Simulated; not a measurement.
Values are calculated unless marked as measured or tabulated.
Minus the highest occupied eigenvalue as an estimate of the ionisation energy, Zr20+ to Zr39+. The LB94 potential has the -1/r tail that LDA and GGA lack but no energy functional. Level of theory: Dirac Kohn-Sham, LB94 model potential, spin-unpolarised, spherical densities, finite nucleus; open shells fill j = l - 1/2 first; Fermi nuclear charge, rms radius 4.2694 fm (a radial shooting solver on a logarithmic mesh with Libxc functionals).

species	configuration	HOMO	-e(HOMO) (eV)	<r> (bohr)	IE, NIST (eV)	kind
Zr20+	[Ar] 3d2	3d3/2	854.52	0.374	863	theory
Zr21+	[Ar] 3d1	3d3/2	915.52	0.367	922	theory
Zr22+	[Ar]	3p3/2	1088.0	0.406	1092	semi-emp.
Zr23+	[Ne] 3s2 3p5	3p3/2	1144.9	0.401	1145	semi-emp.
Zr24+	[Ne] 3s2 3p4	3p3/2	1202.8	0.397	1205	semi-emp.
Zr25+	[Ne] 3s2 3p3	3p3/2	1261.5	0.393	1277	semi-emp.
Zr26+	[Ne] 3s2 3p2	3p1/2	1342.0	0.382	1344	semi-emp.
Zr27+	[Ne] 3s2 3p1	3p1/2	1403.4	0.377	1392	semi-emp.
Zr28+	[Ne] 3s2	3s1/2	1528.3	0.390	1525	semi-emp.
Zr29+	[Ne] 3s1	3s1/2	1588.6	0.386	1582.4	semi-emp.
Zr30+	[Ne]	2p3/2	3760.0	0.140	3788	semi-emp.
Zr31+	[He] 2s2 2p5	2p3/2	3926.5	0.138	3950	semi-emp.
Zr32+	[He] 2s2 2p4	2p3/2	4095.4	0.136	4127	semi-emp.
Zr33+	[He] 2s2 2p3	2p3/2	4266.6	0.135	4300	semi-emp.
Zr34+	[He] 2s2 2p2	2p1/2	4540.4	0.129	4553	semi-emp.
Zr35+	[He] 2s2 2p1	2p1/2	4720.1	0.128	4744	semi-emp.
Zr36+	[He] 2s2	2s1/2	4982.6	0.151	4991	semi-emp.
Zr37+	[He] 2s1	2s1/2	5133.8	0.150	5146.9	theory
Zr38+	[He]	1s1/2	21465	0.0368	21516.5	theory
Zr39+	1s1	1s1/2	22077	0.0365	22236.7	theory

Reference values: NIST Atomic Spectra Database (exp. = measured, semi-emp. = semi-empirical, theory = theoretical value adopted there). Spin polarisation and multiplet splitting are left out.

Beside tabulated values, note that spin-unpolarised runs miss the spin-polarisation part of the exchange energy of open shells.

Run times: 20 timed runs behind this took 0.02 to 0.1 s of wall time each (median 0.06 s), on one thread (processor not recorded).
